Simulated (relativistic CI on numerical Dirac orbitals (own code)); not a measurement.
## Level scheme of Rn I

Computed by Dirac-Coulomb-Breit CI, separate exchange-only KLI orbitals for each configuration, model QED, valence Slater integrals scaled by 0.85, P86 correlation energy added to each configuration (own radial code, finite nucleus).

Configurations in the expansion (outside the closed core [Xe] 4f14 5d10 6s2): 6p6, 6p5.7s, 6p5.7p, 6p5.6d, 6p5.8s, 6p5.8p, 6p5.7d, 6p5.9s, 6p5.5f, 6p5.9p, 6p5.8d, 6p5.6f, 6p5.5g, 6p5.9d. Double excitations out of closed p, d and f shells are left out; levels of such configurations are missing from the list, as are those of other unlisted configurations, and high levels can miss mixing partners.

```
No.  Configuration  Term  J  E (cm⁻¹)    %  Next component (%)  Landé g  jj configuration (%)
  1            6p6    1S  0       0.0  100                                       closed (100)
  2         6p5.7s   3P°  2   55502.5   99        1 6p5.6d 3P°    1.500       6p3/2^3 7s (99)
  3         6p5.7s   1P°  1   57097.9   62              36 3P°    1.185       6p3/2^3 7s (98)
  4         6p5.7p    3S  1   66260.2   62               36 3P    1.790    6p3/2^3 7p1/2 (76)
  5         6p5.7p    3D  2   66841.6   50               41 1D    1.128    6p3/2^3 7p1/2 (98)
  6         6p5.7p    3D  3   67664.6  100                        1.334   6p3/2^3 7p3/2 (100)
  7         6p5.7p    1P  1   68047.2   65               16 3D    1.059    6p3/2^3 7p3/2 (76)
  8         6p5.7p    3P  2   68418.4   74               25 1D    1.372    6p3/2^3 7p3/2 (98)
  9         6p5.6d   3P°  0   69068.2   96        2 6p5.7d 3P°             6p3/2^3 6d3/2 (96)
 10         6p5.7p    1S  0   69265.8   64               34 3P             6p3/2^3 7p3/2 (98)
 11         6p5.6d   3P°  1   69859.8   81              11 3D°    1.360    6p3/2^3 6d3/2 (69)
 12         6p5.6d   3F°  4   70380.2   99        1 6p5.7d 3F°    1.250    6p3/2^3 6d5/2 (99)
 13         6p5.6d   3P°  2   70797.8   51              22 1D°    1.316    6p3/2^3 6d5/2 (85)
 14         6p5.6d   3F°  3   71310.7   55              38 1F°    1.069   6p3/2^3 6d3/2 (100)
 15         6p5.6d   3D°  3   71956.5   69              28 1F°    1.235    6p3/2^3 6d5/2 (99)
 16         6p5.6d   1D°  2   72027.9   41              34 3D°    0.981    6p3/2^3 6d3/2 (88)
 17         6p5.6d   1P°  1   73137.2   46              32 3D°    0.844    6p3/2^3 6d5/2 (52)
 18         6p5.8s   3P°  2   73779.4   95        2 6p5.6d 3P°    1.491       6p3/2^3 8s (95)
 19         6p5.8s   1P°  1   74308.9   55              29 3P°    1.155       6p3/2^3 8s (84)
 20         6p5.8p    3S  1   77187.1   60               37 3P    1.780    6p3/2^3 8p1/2 (76)
 21         6p5.8p    3D  2   77377.4   49               41 1D    1.129    6p3/2^3 8p1/2 (98)
 22         6p5.7d   3P°  0   77615.7   93        3 6p5.6d 3P°             6p3/2^3 7d3/2 (93)
 23         6p5.8p    3D  3   77634.2  100                        1.334   6p3/2^3 8p3/2 (100)
 24         6p5.8p    1P  1   77770.3   65               15 3D    1.058    6p3/2^3 8p3/2 (76)
 25         6p5.8p    3P  2   77896.3   74               25 1D    1.371    6p3/2^3 8p3/2 (98)
 26         6p5.7d   3P°  1   77925.6   77              13 3D°    1.334    6p3/2^3 7d3/2 (70)
 27         6p5.7d   3F°  4   78099.2   97        1 6p5.8d 3F°    1.250    6p3/2^3 7d5/2 (97)
 28         6p5.7d   3P°  2   78299.4   48              25 1D°    1.301    6p3/2^3 7d5/2 (86)
 29         6p5.8p    1S  0   78358.5   64               33 3P             6p3/2^3 8p3/2 (97)
 30         6p5.7d   3F°  3   78618.5   56              28 1F°    1.097    6p3/2^3 7d3/2 (97)
 31         6p5.7d   3D°  3   78912.2   62              37 1F°    1.208    6p3/2^3 7d5/2 (96)
 32         6p5.7d   1D°  2   78968.6   39              36 3D°    0.988    6p3/2^3 7d3/2 (88)
 33         6p5.5f    3D  1   79188.8  100                        0.499   6p3/2^3 5f5/2 (100)
 34         6p5.5f    3D  2   79198.2   65               34 1D    1.108    6p3/2^3 5f7/2 (86)
 35         6p5.5f    3G  5   79235.1  100                        1.200   6p3/2^3 5f7/2 (100)
 36         6p5.5f    1G  4   79241.6   55               45 3G    1.023    6p3/2^3 5f5/2 (96)
 37         6p5.5f    3D  3   79290.7   45               31 3F    1.175    6p3/2^3 5f7/2 (93)
 38         6p5.5f    3F  2   79301.1   55               32 1D    0.838    6p3/2^3 5f5/2 (86)
 39         6p5.5f    3F  4   79335.3   75               13 3G    1.194    6p3/2^3 5f7/2 (96)
 40         6p5.5f    1F  3   79336.6   42               33 3F    0.965    6p3/2^3 5f5/2 (93)
 41         6p5.9s   3P°  2   79798.1   95        2 6p5.7d 3P°    1.491       6p3/2^3 9s (95)
 42         6p5.9s   1P°  1   79798.4   39              20 3P°    1.008       6p3/2^3 9s (59)
 43         6p5.7d   1P°  1   80189.9   24       24 6p5.9s 1P°    0.997       6p3/2^3 9s (36)
 44         6p5.9p    3S  1   81389.1   61               36 3P    1.783    6p3/2^3 9p1/2 (73)
 45         6p5.8d   3P°  0   81413.0   92        4 6p5.7d 3P°             6p3/2^3 8d3/2 (92)
```

Energies count from the lowest computed level; ° marks odd parity. Filled j subshells are mostly left out of the jj labels.

The mean weight of the leading LS term, summed over parents, in these 45 levels is 69 %, and that of the leading jj configuration (from the same eigenvectors) 89 %, so jj coupling describes them better and the LS labels are nominal.

For a near-neutral ion this model can misplace configurations by up to about 10,000 cm⁻¹ (more where the count of f electrons changes) and terms by 10 to 25 % of their spread. Rates follow the energies as ν³ (E1, M1) or ν⁵ (E2), so they and the lifetimes can be off by large factors. The fine structure of a lone outer electron comes out too small, for d and f at times inverted, and misplaced configurations move strength between like terms. 9 of the 10 excited levels that our extract of the measured tables holds in this range could be paired (the sources list more); they are missed by 535 cm⁻¹ on average and 1162 at most, and levels without a partner can miss by more.

LS names give the leading component of a level, which can be under half, so a name can repeat, a term be missing and a line seem to break the LS rules.

Cost: the run behind this took 1.9 s (wall time) on one thread of Intel Xeon 6975P-C (Granite Rapids). The host was shared with other jobs.
